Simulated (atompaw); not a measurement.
## How hard is this Re (Z = 75) PAW (atompaw) potential?

rhenium (Re), PAW, made with atompaw 4.2.0.5 (PBE, scalar-relativistic). Core [Xe] 4f14, reference 5d5 6s2 6p0. Waves: 6s (bound): rc 3.00 bohr; 6s channel at -0.15 Ry: rc 3.00 bohr; 6p (bound, empty): rc 3.00 bohr; 6p channel at 0.6 Ry: rc 3.00 bohr; 5d (bound): rc 3.00 bohr; 5d channel at 1.75 Ry: rc 3.00 bohr. Local part: ultrasoft scheme with l = 3 at 0.5 Ry, radius 2.75 bohr. Core correction: smooth core density matched at 1.75 bohr. Augmentation charge: gaussian compensation charge, radius 2.40 bohr; PAW radius 3.00 bohr; waves and projectors: custom rrkj gramschmidtortho.

The pseudo-atom Hamiltonian at the reference potential is diagonalised in spherical Bessel functions j_l(qr) that vanish at 20 bohr, with q² up to the cutoff. All-electron valence levels (Ry): 6s -0.4368, 6p -0.0969, 5d -0.3945.

Question: How do the lowest levels (Ry) of each channel move with the cutoff, and are there ghosts?

Answer:

```tsv
cutoff (Ry)	s #1	s #2	p #1	d #1	f #1	f #2	Σ f·Δε (mRy)
8	-0.4368	0.0032	-0.0969	-0.3600	0.1111	0.2320	172.4
10	-0.4368	0.0032	-0.0969	-0.3930	0.1111	0.2320	7.4
12	-0.4368	0.0032	-0.0969	-0.3941	0.1111	0.2320	2.1
15	-0.4369	0.0032	-0.0969	-0.3942	0.1111	0.2320	1.6
18	-0.4369	0.0032	-0.0969	-0.3944	0.1111	0.2320	0.3
21	-0.4369	0.0032	-0.0969	-0.3944	0.1111	0.2320	0.1
25	-0.4369	0.0032	-0.0969	-0.3944	0.1111	0.2320	0.1
400	-0.4369	0.0032	-0.0969	-0.3945	0.1111	0.2320	0.0
```

Result: no extra level below or beside the all-electron valence levels (s, p, d, f tested); 10 mRy is reached at 10 Ry and 1 mRy at 18 Ry.

Time and hardware: the atompaw run behind this took 16 s on one thread (processor not recorded).
